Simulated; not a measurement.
Reaction (formal loss of a carbene): `C[CH2][AlH][CH3]` → `[CH3][AlH][CH3]` + `[CH2]` (triplet)

Calculated with an electronic-structure code (gas phase, PBE0-D4/def2-TZVP geometries, no zero-point term in ΔE). CCSD(T)/CBS is the MP2 limit (def2-TZVPP, def2-QZVPP) plus CCSD(T) − MP2 in def2-TZVPP, frozen cores. This one scheme is used for every species. DFT in def2-TZVPP. HSE06 is defined as in plane-wave codes. Triplets are unrestricted, without spin–orbit coupling. One conformer a species, not always the lowest.

(1) Is it downhill or uphill in electronic energy at CCSD(T)/CBS, and by how much? (An estimate is asked.)

(2) What do these levels give: PBE0-D4, HSE06-D4, BHLYP-D4, ωB97X-V, PBE-QIDH, r2SCAN, PBE0, MP2/def2-TZVPP, SCS-MP2/def2-TZVPP, HF/def2-QZVPP, MP2/def2-QZVPP, MP2/CBS(def2)? (Best estimate.)

Largest T1 diagnostic among the species: 0.011.

Results:

(1) The calculation gave: Uphill: ΔE = +417.7 kJ/mol.

(2) Computed: PBE0-D4 415.8, HSE06-D4 416.1, BHLYP-D4 398.9, ωB97X-V 428.4, PBE-QIDH 413.8, r2SCAN 391.7, PBE0 410.2, MP2/def2-TZVPP 418.9, SCS-MP2/def2-TZVPP 420.3, HF/def2-QZVPP 270.4, MP2/def2-QZVPP 425.3, MP2/CBS(def2) 430.0 kJ/mol.

The D4 term adds +10.3 kJ/mol with B3LYP and +5.6 kJ/mol with PBE0; it sums over pairs of atoms, weighted by their polarisabilities, and B3LYP, whose exchange is more repulsive, gets the larger term. Leaving LDA and LC-ωPBE aside and taking each functional with its dispersion term where it has one, the values, not all of them listed here, spread over 38.2 kJ/mol, from r2SCAN0-D4 to ωB97X-V. LDA lies +72.2 kJ/mol from PBE without D4. From BLYP to BHLYP (50 % exact exchange), in def2-TZVPP and without D4, ΔE moves by −5.2 kJ/mol.

B3LYP here is the variant with VWN-RPA as its local correlation; programs differ in this.

Wall times of runs on species here (3 to 13 atoms): LC-wPBE/def2-TZVPP single point, 0.55 s on 2 threads; HSE06-D4/def2-TZVPP single point, 3 s on 2 threads; PBE0-D4/def2-TZVP relaxation (3 runs), 2.4 to 31 s each on 2 to 4 threads; PBE0-D4/def2-TZVP vibrational analysis (3 runs), 1.9 s to 2 min each on 2 to 4 threads. They ran on AMD EPYC 7R13 or Intel Xeon at 2.8 GHz (where recorded). Some hosts were shared, so the times are rough. The program was a development build.
